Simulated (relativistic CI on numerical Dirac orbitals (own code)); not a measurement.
## Md⁹³⁺: computed level list

Computed by Dirac-Coulomb-Breit CI, KLI orbitals optimised for each configuration, model QED (radiative potential, 1s self-energy scaled to tabulated hydrogen-like ionisation energies), unscaled Slater integrals (own radial code, finite nucleus).

Configuration list (outside the closed core 1s2): 2s2 2p4, 2s 2p5, 2p6, 2s2 2p3 3s, 2s2 2p3 3p, 2s2 2p3 3d, 2p5 3s, 2p5 3p, 2p5 3d, 2s 2p4 3s, 2s 2p4 3p, 2s 2p4 3d, 2s2 2p3 4s, 2s2 2p3 4p, 2s2 2p3 4d, 2s2 2p3 4f, 2s2 2p2 3s2, 2s2 2p2 3s 3p, 2s2 2p3 5s, 2s2 2p2 3s 3d, 2s2 2p3 5p, 2s2 2p2 3p2, 2s2 2p3 5d, 2s2 2p3 5f, 2s2 2p3 5g, 2s2 2p2 3p 3d, 2s 2p4 4s, 2s 2p3 3s2, 2s2 2p2 3d2, 2s 2p4 4p, 2s 2p4 4d, 2s 2p4 4f, 2s 2p3 3s 3p, 2s 2p3 3s 3d, 2s 2p3 3p2, 2s 2p3 3p 3d. Levels of other configurations are missing.

The lowest level is 2s2 2p4 3P_2, with 67 % of that term; Hund's rules for 2s2 2p4 give 3P with J = 2, in agreement.

| No. | Configuration | Term | J | E (Ry) | % | Next component (%) | Landé g |
| --- | --- | --- | --- | --- | --- | --- | --- |
| 1 | 2s2 2p4 | 3P | 2 | 0.00 | 67 | 33 1D | 1.267 |
| 2 | 2s2 2p4 | 1S | 0 | 7.33 | 66 | 34 3P |  |
| 3 | 2s2 2p4 | 3P | 1 | 465.74 | 100 |  | 1.441 |
| 4 | 2s2 2p4 | 1D | 2 | 466.80 | 67 | 33 3P | 1.086 |
| 5 | 2s 2p5 | 3P° | 2 | 515.92 | 100 |  | 1.423 |
| 6 | 2s 2p5 | 1P° | 1 | 526.01 | 65 | 35 3P° | 1.113 |
| 7 | 2s2 2p4 | 3P | 0 | 938.22 | 66 | 34 1S |  |
| 8 | 2s 2p5 | 3P° | 0 | 984.07 | 100 |  |  |
| 9 | 2s 2p5 | 3P° | 1 | 987.30 | 65 | 35 1P° | 1.222 |
| 10 | 2p6 | 1S | 0 | 1046.37 | 100 |  |  |
| 11 | 2s2 2p3 3s | 3P° | 2 | 1159.19 | 50 | 23 5S° | 1.442 |
| 12 | 2s2 2p3 3s | 1P° | 1 | 1160.25 | 33 | 28 3D° | 1.095 |
| 13 | 2s2 2p3 3p | 3D | 2 | 1174.34 | 26 | 22 1D | 1.109 |
| 14 | 2s2 2p3 3p | 3P | 1 | 1174.42 | 33 | 19 5P | 1.427 |
| 15 | 2s2 2p3 3p | 3D | 3 | 1308.92 | 51 | 23 5P | 1.286 |
| 16 | 2s2 2p3 3p | 3P | 1 | 1309.06 | 34 | 29 1P | 1.290 |
| 17 | 2s2 2p3 3p | 3P | 2 | 1312.39 | 46 | 22 1D | 1.284 |
| 18 | 2s2 2p3 3p | 3P | 0 | 1315.55 | 68 | 32 1S |  |
| 19 | 2s2 2p3 3d | 3D° | 2 | 1321.76 | 33 | 28 3F° | 1.012 |
| 20 | 2s2 2p3 3d | 3F° | 3 | 1322.48 | 27 | 23 1F° | 1.026 |
| 21 | 2s2 2p3 3d | 3D° | 1 | 1323.06 | 37 | 27 3P° | 1.028 |
| 22 | 2s2 2p3 3d | 3P° | 0 | 1323.95 | 66 | 23 5D° |  |
| 23 | 2s2 2p3 3d | 3F° | 4 | 1350.62 | 52 | 23 5D° | 1.209 |
| 24 | 2s2 2p3 3d | 3D° | 2 | 1351.96 | 34 | 28 3P° | 1.189 |
| 25 | 2s2 2p3 3d | 3D° | 3 | 1353.44 | 49 | 21 1F° | 1.194 |
| 26 | 2s2 2p3 3d | 1P° | 1 | 1355.12 | 31 | 30 3D° | 1.094 |
| 27 | 2s2 2p3 3s | 5S° | 2 | 1624.21 | 54 | 36 3D° | 1.548 |
| 28 | 2s2 2p3 3s | 3D° | 3 | 1625.59 | 100 |  | 1.263 |
| 29 | 2s2 2p3 3s | 3S° | 1 | 1625.60 | 56 | 44 3D° | 1.266 |
| 30 | 2s2 2p3 3s | 1D° | 2 | 1626.79 | 68 | 31 3D° | 0.979 |
| 31 | 2s2 2p3 3s | 3P° | 0 | 1632.80 | 100 |  |  |
| 32 | 2s2 2p3 3s | 3P° | 1 | 1633.00 | 67 | 33 1P° | 1.259 |
| 33 | 2s2 2p3 3p | 5P | 1 | 1638.68 | 46 | 22 3D | 1.602 |
| 34 | 2s2 2p3 3p | 3F | 2 | 1639.10 | 33 | 29 3P | 1.156 |
| 35 | 2s2 2p3 3p | 3F | 3 | 1639.89 | 44 | 33 1F | 1.041 |
| 36 | 2s2 2p3 3p | 3P | 2 | 1646.24 | 48 | 22 1D | 1.262 |
| 37 | 2s2 2p3 3p | 3D | 1 | 1646.80 | 74 | 22 1P | 0.592 |
| 38 | 2s2 2p3 3p | 3P | 0 | 1653.58 | 66 | 34 1S |  |
| 39 | 2s 2p4 3s | 5P | 3 | 1667.78 | 68 | 32 3D | 1.489 |
| 40 | 2s 2p4 3s | 3P | 2 | 1671.60 | 57 | 19 3D | 1.322 |
| 41 | 2s 2p4 3s | 3S | 1 | 1680.85 | 66 | 20 5P | 1.933 |
| 42 | 2s 2p4 3s | 1P | 1 | 1681.82 | 36 | 34 3D | 0.933 |
| 43 | 2s 2p4 3s | 3P | 2 | 1682.97 | 59 | 20 1D | 1.322 |
| 44 | 2s 2p4 3p | 3D° | 3 | 1683.53 | 41 | 23 5D° | 1.267 |
| 45 | 2s 2p4 3p | 5P° | 2 | 1683.80 | 28 | 26 3P° | 1.526 |

Energies count from the lowest computed level; ° marks odd parity.

The mean weight of the leading LS term, summed over parents, in these 45 levels is 57 %, and that of the leading jj configuration (from the same eigenvectors) 100 %, so jj coupling describes them better and the LS labels are nominal.

At this charge energies of transitions that change n are usually good to better than 1 %, and those within a shell (Δn = 0) to a few per cent.

LS names give the leading component of a level, which can be under half, so a name can repeat, a term be missing and a line seem to break the LS rules.

Run time: the run behind this took 3 s of wall time on one thread (processor not recorded).
